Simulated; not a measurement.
Stepwise reaction of `O=C=[N][InH2]` with hydrogen chloride, as a gas-phase model of exchange steps in deposition or etching. ΔE in kJ/mol; ΔG adds harmonic PBE0-D4 terms to CCSD(T)/CBS, at 1 bar.

Gas-phase electronic energies from the program, PBE0-D4/def2-TZVP geometries. CCSD(T)/CBS adds triple-zeta CCSD(T) − MP2 to the extrapolated MP2 energy (def2 sets, frozen cores). This one scheme is used for every species. DFT in def2-TZVPP. B3LYP here is the variant with VWN-RPA as its local correlation; programs differ in this. Elements past krypton have def2 core potentials. For In outer-core shells are correlated without core-valence functions, which leaves a few kJ/mol of doubt a bond. Each species was taken in one conformer, which may not be the lowest.

```csv
step,reaction,PBE-D4,B3LYP-D4,ωB97M-V,CCSD(T)/CBS,ΔG(500 K)
1,`O=C=[N][InH2]` + HCl → `O=C=[N][InH][Cl]` + H₂,-94.7,-96.7,-95.0,-100.4,-91.5
```

(1) Give the row of step 2, `O=C=[N][InH][Cl]` + HCl → `O=C=[N][In]([Cl])[Cl]` + H₂. (Estimate.)

(2) By hand: ΔE of the 2 steps together at CCSD(T)/CBS.

## Answers

(1) The program gave:
```
step                                                 reaction  PBE-D4  B3LYP-D4  ωB97M-V  CCSD(T)/CBS  ΔG(500 K)
   2  `O=C=[N][InH][Cl]` + HCl → `O=C=[N][In]([Cl])[Cl]` + H₂   -71.7     -73.8    -72.2        -78.0      -70.5
```

(2) (-100.4) + (-78.0) = -178.4 kJ/mol, or -89.2 kJ/mol a step.

In ΔE each step is higher than the one before. All are downhill at CCSD(T)/CBS. ΔG lies between -91.5 and -70.5 kJ/mol a step. PBE-D4 differs from CCSD(T)/CBS by 5.7 to 6.3 kJ/mol a step. Isolated molecules leave out the surface, adducts and barriers. Largest T1 diagnostic: 0.017.

Wall times of runs on species here (2 to 6 atoms): PBE-D4/def2-TZVPP single point (5 runs), 0.1 to 1.9 s each; B3LYP-D4/def2-TZVPP single point (5 runs), 0.1 to 3.9 s each; CCSD(T)/def2-TZVPP single point (5 runs), 0.1 s to 2.2 min each; PBE0-D4/def2-TZVP vibrational analysis (5 runs), 0.15 to 96 s each. They ran on 2 to 4 threads of Arm Neoverse V2 or Intel Xeon 6975P-C (where recorded). Some hosts were shared with other jobs. The program was a development build.
